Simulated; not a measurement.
Values are calculated unless marked as measured or tabulated.
All-electron atom: Db+ in [Rn] 5f14 6d3 7s1 (not the ground configuration).

Code: a radial shooting solver on a logarithmic mesh with Libxc functionals. Model: Dirac Kohn-Sham, LDA (Slater exchange, Perdew-Wang correlation), spin-unpolarised, spherical densities, point nucleus; open shells fill j = l - 1/2 first.

Energy parts (hartree):
| part | energy |
|---|---|
| total | -39773.3366 |
| kinetic | 53853.0761 |
| electron-nucleus | -107484.0278 |
| Hartree | 14456.4169 |
| exchange-correlation | -598.8018 |

Orbitals (lengths in bohr, moments of r in powers of bohr; <r^-3> diverges for s and p1/2; r(90%) holds 90 % of the orbital's charge):
\begin{tabular}{lrrrr}
orbital & occ. & eigenvalue (hartree) & <r^-3> & r(90%) \\ \hline
1s1/2 & 2 & -5942.523 & - & 0.0208 \\
2s1/2 & 2 & -1171.067 & - & 0.0727 \\
2p1/2 & 2 & -1132.900 & - & 0.0621 \\
2p3/2 & 4 & -854.1420 & 57720 & 0.0784 \\
3s1/2 & 2 & -307.7175 & - & 0.177 \\
3p1/2 & 2 & -290.5893 & - & 0.169 \\
3p3/2 & 4 & -224.1659 & 15200 & 0.199 \\
3d3/2 & 4 & -198.9312 & 2742 & 0.177 \\
3d5/2 & 6 & -186.7415 & 1928 & 0.185 \\
4s1/2 & 2 & -84.49780 & - & 0.368 \\
4p1/2 & 2 & -76.54465 & - & 0.367 \\
4p3/2 & 4 & -58.11244 & 4307 & 0.424 \\
4d3/2 & 4 & -46.10071 & 750.8 & 0.423 \\
4d5/2 & 6 & -42.94642 & 510.4 & 0.438 \\
4f5/2 & 6 & -27.11134 & 135.5 & 0.426 \\
4f7/2 & 8 & -26.21028 & 124.2 & 0.433 \\
5s1/2 & 2 & -20.45761 & - & 0.725 \\
5p1/2 & 2 & -17.08968 & - & 0.750 \\
5p3/2 & 4 & -12.07617 & 1162 & 0.869 \\
5d3/2 & 4 & -7.28872 & 177.3 & 0.956 \\
5d5/2 & 6 & -6.56157 & 117.7 & 0.996 \\
5f5/2 & 6 & -1.15870 & 19.32 & 1.39 \\
5f7/2 & 8 & -1.03613 & 17.17 & 1.44 \\
6s1/2 & 2 & -3.32789 & - & 1.58 \\
6p1/2 & 2 & -2.26732 & - & 1.76 \\
6p3/2 & 4 & -1.43186 & 176.9 & 2.17 \\
6d3/2 & 3 & -0.38308 & 11.84 & 3.53 \\
6d5/2 & 0 & -0.33743 & 7.076 & 3.82 \\
7s1/2 & 1 & -0.47246 & - & 4.27 \\
\end{tabular}

The highest occupied level is 6d3/2 at -10.424 eV. Summed over all electrons, <r^2> = 69.33 bohr^2, which gives a Langevin (diamagnetic) susceptibility term of -54.9 x 10^-6 cm^3/mol.

The run behind this took 0.26 s on one thread (processor not recorded).
